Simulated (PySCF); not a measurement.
PySCF job for pyridine (C5H5N), SMILES c1ccncc1, PBE0/def2-TZVP. Geometry: B3LYP-D3(BJ)/def2-SVP.

```python
import numpy as np
from pyscf import gto, scf, dft, lo
from pyscf.data import radii
from pyscf.prop.polarizability import rks as pol

mol = gto.M(
    atom='''
    C     0.00000000   -0.00000006    1.38624562
    C     0.00000000    1.19992198    0.67251478
    C     0.00000000    1.14292418   -0.72518659
    N     0.00000000    0.00000006   -1.41566202
    C     0.00000000   -1.14292412   -0.72518668
    C     0.00000000   -1.19992204    0.67251469
    H     0.00000000   -0.00000010    2.47922864
    H     0.00000000    2.16445581    1.18511098
    H     0.00000000    2.06883510   -1.31261356
    H     0.00000000   -2.06883501   -1.31261373
    H     0.00000000   -2.16445590    1.18511081
    ''',
    basis='def2-TZVP',
    charge=0,
    spin=0,
    symmetry=True,
    max_memory=1600,
    verbose=4,
)
mf = dft.RKS(mol, xc='pbe0').density_fit(auxbasis='def2-universal-jkfit')
mf.grids.level = 3
mf.conv_tol = 1e-10
mf.max_cycle = 100
mf.kernel()
mf.analyze()

dm = mf.make_rdm1()
dma, dmb = (dm[0], dm[1]) if dm.ndim == 3 else (dm / 2, dm / 2)
S, Zs, sl = mol.intor('int1e_ovlp'), mol.atom_charges(), mol.aoslice_by_atom()[:, 2:]
def atom_sum(d, blocks=sl):
    return np.array([d[p0:p1].sum() for p0, p1 in blocks])
pop = {'Mulliken': (atom_sum(np.diag(dma @ S)), atom_sum(np.diag(dmb @ S)))}
for name, c in (('lowdin', lo.orth_ao(mol, 'lowdin', pre_orth_ao=None)), ('meta_lowdin', lo.orth_ao(mol, 'meta_lowdin'))):
    c = S @ c
    pop[name] = (atom_sum(np.diag(c.T @ dma @ c)), atom_sum(np.diag(c.T @ dmb @ c)))
orbo = mf.mo_coeff[:, mf.mo_occ > 0]
c = S @ lo.vec_lowdin(lo.iao.iao(mol, orbo), S)
ref = lo.iao.reference_mol(mol).aoslice_by_atom()[:, 2:]
pop['IAO'] = (atom_sum(np.diag(c.T @ dma @ c), ref), atom_sum(np.diag(c.T @ dmb @ c), ref))
for name, (a, b) in pop.items():
    print(name, 'charges', (Zs - a - b).round(4), 'spin', (a - b).round(4))
PS, RS = (dma + dmb) @ S, (dma - dmb) @ S
mayer = np.array([[(PS[a:b, c:d] * PS[c:d, a:b].T + RS[a:b, c:d] * RS[c:d, a:b].T).sum() for c, d in sl] for a, b in sl])
c = S @ lo.orth_ao(mol, 'lowdin', pre_orth_ao=None)
wa, wb = c.T @ dma @ c, c.T @ dmb @ c
wiberg = np.array([[2 * (wa[a:b, e:f]**2 + wb[a:b, e:f]**2).sum() for e, f in sl] for a, b in sl])
for i in range(mol.natm):
    for j in range(i):
        if max(mayer[i, j], wiberg[i, j]) > 0.1:
            print(f'bond order {mol.atom_symbol(j)}{j + 1}-{mol.atom_symbol(i)}{i + 1}: Mayer {mayer[i, j]:.3f}, Wiberg (Lowdin) {wiberg[i, j]:.3f}')
# multipoles about the centre of nuclear charge
Zn = np.array([gto.charge(mol.atom_pure_symbol(i)) for i in range(mol.natm)])
O = Zn @ mol.atom_coords() / Zn.sum()
R = mol.atom_coords() - O
with mol.with_common_orig(O):
    r, rr = mol.intor('int1e_r'), mol.intor('int1e_rr').reshape(3, 3, mol.nao, mol.nao)
dip = (Zs @ R - np.einsum('xij,ij->x', r, dma + dmb)) * 2.541746473
q2 = np.einsum('a,ax,ay->xy', Zs, R, R) - np.einsum('xyij,ij->xy', rr, dma + dmb)
quad = (1.5 * q2 - 0.5 * np.trace(q2) * np.eye(3)) * 1.3450342
print('dipole / D', dip.round(4), 'traceless quadrupole (Buckingham) / D A', quad.round(4))
# charges fitted to the electrostatic potential on shells of 1.4 to 2.0 van der Waals radii
rv = radii.VDW[Zn]
leb = dft.LebedevGrid.MakeAngularGrid(50)[:, :3]
pts = np.vstack([p for s in (1.4, 1.6, 1.8, 2.0) for i in range(mol.natm) for p in [mol.atom_coord(i) + s * rv[i] * leb]
                 for p in [p[(np.linalg.norm(p[:, None] - mol.atom_coords(), axis=2) >= s * rv - 1e-6).all(1)]]])
A = 1 / np.linalg.norm(pts[:, None] - mol.atom_coords(), axis=2)
V = A @ Zs - np.hstack([np.einsum('gij,ij->g', mol.intor('int1e_grids', grids=p), dma + dmb) for p in np.array_split(pts, 40)])
n = mol.natm
esp = np.linalg.solve(np.block([[A.T @ A, np.ones((n, 1))], [np.ones((1, n)), np.zeros((1, 1))]]), np.r_[A.T @ V, mol.charge])[:n]
print('ESP charges', esp.round(4))
p = pol.Polarizability(mf)
p.max_cycle_cphf = 60
try:
    alpha = p.polarizability()
except RuntimeError as err:
    print('polarisability failed:', err)
```

Log of the run:

```
PySCF version 2.14.0

[INPUT] verbose = 4
[INPUT] num. atoms = 11
[INPUT] num. electrons = 42
[INPUT] charge = 0
[INPUT] spin (= nelec alpha-beta = 2S) = 0
[INPUT] symmetry True subgroup None
[INPUT] Mole.unit = angstrom
[INPUT] Symbol           X                Y                Z      unit          X                Y                Z       unit  Magmom
[INPUT]  1 C      0.000000000000  -0.000000060000   1.386245620000 AA    0.000000000000  -0.000000113384   2.619624563178 Bohr   0.0
[INPUT]  2 C      0.000000000000   1.199921980000   0.672514780000 AA    0.000000000000   2.267523913046   1.270868748922 Bohr   0.0
[INPUT]  3 C      0.000000000000   1.142924180000  -0.725186590000 AA    0.000000000000   2.159813681343  -1.370404044307 Bohr   0.0
[INPUT]  4 N      0.000000000000   0.000000060000  -1.415662020000 AA    0.000000000000   0.000000113384  -2.675213502749 Bohr   0.0
[INPUT]  5 C      0.000000000000  -1.142924120000  -0.725186680000 AA    0.000000000000  -2.159813567960  -1.370404214383 Bohr   0.0
[INPUT]  6 C      0.000000000000  -1.199922040000   0.672514690000 AA    0.000000000000  -2.267524026429   1.270868578847 Bohr   0.0
[INPUT]  7 H      0.000000000000  -0.000000100000   2.479228640000 AA    0.000000000000  -0.000000188973   4.685063129778 Bohr   0.0
[INPUT]  8 H      0.000000000000   2.164455810000   1.185110980000 AA    0.000000000000   4.090228689624   2.239535179415 Bohr   0.0
[INPUT]  9 H      0.000000000000   2.068835100000  -1.312613560000 AA    0.000000000000   3.909531735887  -2.480480135790 Bohr   0.0
[INPUT] 10 H      0.000000000000  -2.068835010000  -1.312613730000 AA    0.000000000000  -3.909531565812  -2.480480457044 Bohr   0.0
[INPUT] 11 H      0.000000000000  -2.164455900000   1.185110810000 AA    0.000000000000  -4.090228859699   2.239534858161 Bohr   0.0

nuclear repulsion = 205.671397684749
point group symmetry = C2v
symmetry origin: [ 0.00000000e+00 -1.79973913e-09 -3.59947835e-09]
symmetry axis x: [-1. -0. -0.]
symmetry axis y: [ 0.00000000e+00  1.00000000e+00 -7.15134029e-08]
symmetry axis z: [0.00000000e+00 7.15134029e-08 1.00000000e+00]
num. orbitals of irrep A1 = 84
num. orbitals of irrep A2 = 28
num. orbitals of irrep B1 = 37
num. orbitals of irrep B2 = 67
number of shells = 86
number of NR pGTOs = 316
number of NR cGTOs = 216
basis = def2-TZVP
ecp = {}


[settings echo left out]
init E= -248.978075875898
HOMO (A2) = -0.296817598004377  LUMO (B1) = -0.100390899875298  gap/eV = 5.34504
cycle= 1 E= -248.04908280279  delta_E= 0.929  |g|= 0.309  |ddm|= 2.73
HOMO (A1) = -0.207303527667626  LUMO (B1) = 0.00682310765953087  gap/eV = 5.82668
cycle= 2 E= -248.045101894484  delta_E= 0.00398  |g|= 0.355  |ddm|= 0.847
HOMO (A1) = -0.273913588168753  LUMO (B1) = -0.0311480232345899  gap/eV = 6.60599
cycle= 3 E= -248.073901662772  delta_E= -0.0288  |g|= 0.0715  |ddm|= 0.501
HOMO (A1) = -0.269966823082498  LUMO (B1) = -0.0332228141834715  gap/eV = 6.44213
cycle= 4 E= -248.074557933184  delta_E= -0.000656  |g|= 0.0407  |ddm|= 0.0731
HOMO (A1) = -0.273384598822261  LUMO (B1) = -0.0317456282452434  gap/eV = 6.57533
cycle= 5 E= -248.074935334168  delta_E= -0.000377  |g|= 0.0098  |ddm|= 0.04
HOMO (A1) = -0.27209154778987  LUMO (B1) = -0.0314202880830603  gap/eV = 6.54900
cycle= 6 E= -248.07495932008  delta_E= -2.4e-05  |g|= 0.00358  |ddm|= 0.0122
HOMO (A1) = -0.272301239644712  LUMO (B1) = -0.0315297619084206  gap/eV = 6.55173
cycle= 7 E= -248.074962558448  delta_E= -3.24e-06  |g|= 0.000365  |ddm|= 0.00272
HOMO (A1) = -0.272289061433362  LUMO (B1) = -0.0315359865257483  gap/eV = 6.55122
cycle= 8 E= -248.074962585079  delta_E= -2.66e-08  |g|= 0.000189  |ddm|= 0.000354
HOMO (A1) = -0.272286400818786  LUMO (B1) = -0.0315249278026182  gap/eV = 6.55145
cycle= 9 E= -248.074962592898  delta_E= -7.82e-09  |g|= 3.16e-05  |ddm|= 0.000109
HOMO (A1) = -0.272289815640967  LUMO (B1) = -0.0315252176953795  gap/eV = 6.55154
cycle= 10 E= -248.074962593139  delta_E= -2.41e-10  |g|= 7.06e-06  |ddm|= 3.56e-05
HOMO (A1) = -0.272290580722235  LUMO (B1) = -0.031525567620711  gap/eV = 6.55155
cycle= 11 E= -248.074962593151  delta_E= -1.23e-11  |g|= 9.92e-07  |ddm|= 8.47e-06
HOMO (A1) = -0.272290362038028  LUMO (B1) = -0.0315252830366127  gap/eV = 6.55155
Extra cycle  E= -248.07496259315  delta_E= 1.14e-12  |g|= 7.75e-07  |ddm|= 1.64e-06
converged SCF energy = -248.07496259315
**** SCF Summaries ****
Total Energy =                        -248.074962593150332
Nuclear Repulsion Energy =             205.671397684748825
One-electron Energy =                 -740.999277072214454
Two-electron Energy =                  287.252916794315297
Two-electron Coulomb Energy =          322.835003389095561
DFT Exchange-Correlation Energy =      -35.582086594780286
HOMO-LUMO gap [eV] =                     6.551551504843307
Wave-function symmetry = A1
occupancy for each irrep:     A1   A2   B1   B2
                              11    1    2    7
**** MO energy ****
MO #1 (A1 #1), energy= -14.3843211143057 occ= 2
[...]
pop of  1 C 4dz^2         0.00037
pop of  1 C 4dxz          0.00007
pop of  1 C 4dx2-y2       0.00015
pop of  1 C 4f-3          0.00047
pop of  1 C 4f-2          0.00003
pop of  1 C 4f-1          0.00017
pop of  1 C 4f+0          0.00085
pop of  1 C 4f+1          0.00015
pop of  1 C 4f+2          0.00062
pop of  1 C 4f+3          0.00018
pop of  2 C 1s            1.99991
pop of  2 C 2s            0.97725
pop of  2 C 3s            0.00508
pop of  2 C 4s            0.00097
pop of  2 C 5s            0.00016
pop of  2 C 2px           0.94998
pop of  2 C 2py           1.01414
pop of  2 C 2pz           1.01734
pop of  2 C 3px           0.00164
pop of  2 C 3py           0.00621
pop of  2 C 3pz           0.00938
pop of  2 C 4px           0.00007
pop of  2 C 4py           0.00108
pop of  2 C 4pz           0.00064
pop of  2 C 3dxy          0.00143
pop of  2 C 3dyz          0.00148
pop of  2 C 3dz^2         0.00295
pop of  2 C 3dxz          0.00084
pop of  2 C 3dx2-y2       0.00260
pop of  2 C 4dxy          0.00005
pop of  2 C 4dyz          0.00087
pop of  2 C 4dz^2         0.00023
pop of  2 C 4dxz          0.00005
pop of  2 C 4dx2-y2       0.00007
pop of  2 C 4f-3          0.00057
pop of  2 C 4f-2          0.00003
pop of  2 C 4f-1          0.00018
pop of  2 C 4f+0          0.00074
pop of  2 C 4f+1          0.00010
pop of  2 C 4f+2          0.00071
pop of  2 C 4f+3          0.00024
pop of  3 N 1s            1.99993
pop of  3 N 2s            1.38457
pop of  3 N 3s            0.01017
pop of  3 N 4s            0.00044
pop of  3 N 5s            0.00003
pop of  3 N 2px           1.11500
pop of  3 N 2py           1.09954
pop of  3 N 2pz           1.61019
pop of  3 N 3px           0.00147
pop of  3 N 3py           0.00563
pop of  3 N 3pz           0.01021
pop of  3 N 4px           0.00006
pop of  3 N 4py           0.00018
pop of  3 N 4pz           0.00047
pop of  3 N 3dxy          0.00035
pop of  3 N 3dyz          0.00437
pop of  3 N 3dz^2         0.00220
pop of  3 N 3dxz          0.00251
pop of  3 N 3dx2-y2       0.00254
pop of  3 N 4dxy          0.00006
pop of  3 N 4dyz          0.00021
pop of  3 N 4dz^2         0.00013
pop of  3 N 4dxz          0.00005
pop of  3 N 4dx2-y2       0.00030
pop of  3 N 4f-3          0.00028
pop of  3 N 4f-2          0.00000
pop of  3 N 4f-1          0.00007
pop of  3 N 4f+0          0.00021
pop of  3 N 4f+1          0.00001
pop of  3 N 4f+2          0.00080
pop of  3 N 4f+3          0.00018
pop of  4 C 1s            1.99991
pop of  4 C 2s            0.97725
pop of  4 C 3s            0.00508
pop of  4 C 4s            0.00097
pop of  4 C 5s            0.00016
pop of  4 C 2px           0.94998
pop of  4 C 2py           1.01414
pop of  4 C 2pz           1.01734
pop of  4 C 3px           0.00164
pop of  4 C 3py           0.00621
pop of  4 C 3pz           0.00938
pop of  4 C 4px           0.00007
pop of  4 C 4py           0.00108
pop of  4 C 4pz           0.00064
pop of  4 C 3dxy          0.00143
pop of  4 C 3dyz          0.00148
pop of  4 C 3dz^2         0.00295
pop of  4 C 3dxz          0.00084
pop of  4 C 3dx2-y2       0.00260
pop of  4 C 4dxy          0.00005
pop of  4 C 4dyz          0.00087
pop of  4 C 4dz^2         0.00023
pop of  4 C 4dxz          0.00005
pop of  4 C 4dx2-y2       0.00007
pop of  4 C 4f-3          0.00057
pop of  4 C 4f-2          0.00003
pop of  4 C 4f-1          0.00018
pop of  4 C 4f+0          0.00074
pop of  4 C 4f+1          0.00010
pop of  4 C 4f+2          0.00071
pop of  4 C 4f+3          0.00024
pop of  5 C 1s            1.99991
pop of  5 C 2s            0.98907
pop of  5 C 3s            0.00383
pop of  5 C 4s            0.00044
pop of  5 C 5s            0.00008
pop of  5 C 2px           1.00424
pop of  5 C 2py           1.07896
pop of  5 C 2pz           1.04825
pop of  5 C 3px           0.00231
pop of  5 C 3py           0.00416
pop of  5 C 3pz           0.00508
pop of  5 C 4px           0.00005
pop of  5 C 4py           0.00078
pop of  5 C 4pz           0.00067
pop of  5 C 3dxy          0.00055
pop of  5 C 3dyz          0.00118
pop of  5 C 3dz^2         0.00167
pop of  5 C 3dxz          0.00036
pop of  5 C 3dx2-y2       0.00208
pop of  5 C 4dxy          0.00009
pop of  5 C 4dyz          0.00062
pop of  5 C 4dz^2         0.00037
pop of  5 C 4dxz          0.00007
pop of  5 C 4dx2-y2       0.00015
pop of  5 C 4f-3          0.00047
pop of  5 C 4f-2          0.00003
pop of  5 C 4f-1          0.00017
pop of  5 C 4f+0          0.00085
pop of  5 C 4f+1          0.00015
pop of  5 C 4f+2          0.00062
pop of  5 C 4f+3          0.00018
pop of  6 H 1s            0.86268
pop of  6 H 2s            0.00549
pop of  6 H 3s            0.00261
pop of  6 H 2px           0.00014
pop of  6 H 2py           0.00007
pop of  6 H 2pz           0.00081
pop of  7 H 1s            0.86322
pop of  7 H 2s            0.00541
pop of  7 H 3s            0.00256
pop of  7 H 2px           0.00019
pop of  7 H 2py           0.00065
pop of  7 H 2pz           0.00022
pop of  8 H 1s            0.86571
pop of  8 H 2s            0.00597
pop of  8 H 3s            0.00277
pop of  8 H 2px           0.00013
pop of  8 H 2py           0.00061
pop of  8 H 2pz           0.00051
pop of  9 H 1s            0.86571
pop of  9 H 2s            0.00597
pop of  9 H 3s            0.00277
pop of  9 H 2px           0.00013
pop of  9 H 2py           0.00061
pop of  9 H 2pz           0.00051
pop of  10 H 1s           0.86322
pop of  10 H 2s           0.00541
pop of  10 H 3s           0.00256
pop of  10 H 2px          0.00019
pop of  10 H 2py          0.00065
pop of  10 H 2pz          0.00022
 [note: PySCF takes these on meta-Lowdin orbitals]
 ** Mulliken atomic charges  **
charge of    0C =     -0.09127
charge of    1C =     -0.14743
charge of    2C =      0.00301
charge of    3N =     -0.25219
charge of    4C =      0.00301
charge of    5C =     -0.14743
charge of    6H =      0.12821
charge of    7H =      0.12775
charge of    8H =      0.12430
charge of    9H =      0.12430
charge of   10H =      0.12775
Dipole moment(X, Y, Z, Debye):  0.00000, -0.00000,  2.21226
Mulliken charges [-0.1447 -0.0858 -0.0577 -0.2056 -0.0577 -0.0858  0.1307  0.1279  0.1254
  0.1254  0.1279] spin [0. 0. 0. 0. 0. 0. 0. 0. 0. 0. 0.]
lowdin charges [-0.1261 -0.1532 -0.2085  0.1247 -0.2085 -0.1532  0.1489  0.1479  0.14
  0.14    0.1479] spin [0. 0. 0. 0. 0. 0. 0. 0. 0. 0. 0.]
meta_lowdin charges [-0.0913 -0.1474  0.003  -0.2522  0.003  -0.1474  0.1282  0.1277  0.1243
  0.1243  0.1277] spin [0. 0. 0. 0. 0. 0. 0. 0. 0. 0. 0.]
IAO charges [-0.1226 -0.1826 -0.0084 -0.282  -0.0084 -0.1826  0.1589  0.1588  0.155
  0.155   0.1588] spin [0. 0. 0. 0. 0. 0. 0. 0. 0. 0. 0.]
bond order C1-C2: Mayer 1.459, Wiberg (Lowdin) 1.586
bond order C1-C3: Mayer 0.059, Wiberg (Lowdin) 0.256
bond order C2-C3: Mayer 1.417, Wiberg (Lowdin) 1.594
bond order C2-N4: Mayer 0.009, Wiberg (Lowdin) 0.195
bond order C3-N4: Mayer 1.497, Wiberg (Lowdin) 1.789
bond order C1-C5: Mayer 0.059, Wiberg (Lowdin) 0.256
bond order C2-C5: Mayer 0.079, Wiberg (Lowdin) 0.128
bond order C3-C5: Mayer 0.043, Wiberg (Lowdin) 0.309
bond order N4-C5: Mayer 1.497, Wiberg (Lowdin) 1.789
bond order C1-C6: Mayer 1.459, Wiberg (Lowdin) 1.586
bond order C2-C6: Mayer 0.010, Wiberg (Lowdin) 0.248
bond order C3-C6: Mayer 0.079, Wiberg (Lowdin) 0.128
bond order N4-C6: Mayer 0.009, Wiberg (Lowdin) 0.195
bond order C5-C6: Mayer 1.417, Wiberg (Lowdin) 1.594
bond order C1-H7: Mayer 0.954, Wiberg (Lowdin) 0.830
bond order C2-H8: Mayer 0.947, Wiberg (Lowdin) 0.831
bond order C3-H9: Mayer 0.969, Wiberg (Lowdin) 0.848
bond order C5-H10: Mayer 0.969, Wiberg (Lowdin) 0.848
bond order C6-H11: Mayer 0.947, Wiberg (Lowdin) 0.831
dipole / D [ 0.     -0.      2.2123] traceless quadrupole (Buckingham) / D A [[-5.3752  0.      0.    ]
 [ 0.      7.8818  0.    ]
 [ 0.      0.     -2.5066]]
ESP charges [ 0.3883 -0.6939  0.5957 -0.7365  0.5957 -0.6939  0.0671  0.2262  0.0126
  0.0126  0.2262]
Isotropic polarizability 60.2815104943
Polarizability anisotropy 37.1034331479
```

The calculation finished and met its thresholds.

Cost: very roughly 110 core-seconds.
